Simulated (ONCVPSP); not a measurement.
Cutoff test, Ra, ONCV

ONCVPSP 4.0.1 input, shortened (lines: element, Z, core and valence counts, functional; n l f; lmax; l rc ep ncon nbas qcut; lloc lpopt rc5 dvloc0; l nproj debl; icmod fcfact rcfact), PBEsol, scalar-relativistic:

```
  Ra 88.00   15    2  -116133      upf
    1    0    2.00
    2    0    2.00
    2    1    6.00
    3    0    2.00
    3    1    6.00
    3    2   10.00
    4    0    2.00
    4    1    6.00
    4    2   10.00
    4    3   14.00
    5    0    2.00
    5    1    6.00
    5    2   10.00
    6    0    2.00
    6    1    6.00
    7    0    1.75
    7    1    0.25
    2
    0    4.00    0.00    4    8    1.70
    1    4.00    0.00    4    9    2.30
    2    3.05    0.23    3    6    2.40
    4    3    2.85   -1.00
    0    2    3.90
    1    2    2.30
    2    2    2.90
    0    0.00    0.00
```

In the d channel the program set the typed energies aside and used 0.050, 2.950 Ha.

Task: For each optimised wave give the share of its norm inside rc, the residual kinetic energy above qcut (Ha) and the cutoffs (Ha) for errors of 10, 1, 0.1 and 0.01 mHa per electron.

Result:

```
         wave  norm inside rc  residual KE  10 mHa  1 mHa  0.1 mHa  0.01 mHa
           7s           0.361      3.2e-04     0.6    1.3      2.6       8.9
s projector 2           0.158      6.7e-01    13.5   16.8     22.7      36.8
           7p           0.091      2.9e-04     0.2    2.0      7.7      16.7
p projector 2           0.235      9.0e-02     5.8   13.6     22.7      32.8
d projector 1           0.085      6.5e-04     1.6    2.6      4.9      12.6
d projector 2           0.213      9.8e-01     5.7    7.2     11.4      27.3
```

The occupied waves need 2.0 Ha and 7.7 Ha for 1 and 0.1 mHa. The cutoffs count occupied waves only; projector 2 of the s channel, the hardest unoccupied one, needs 17 Ha at the loose tolerance. Note: no bound ghost flagged; GHOST(+) flagged for s at 111.8 eV. 3 of 4 tests not solved or not reliable.

Time and hardware: the ONCVPSP run behind this took 4.4 s of wall time on one thread (processor not recorded).
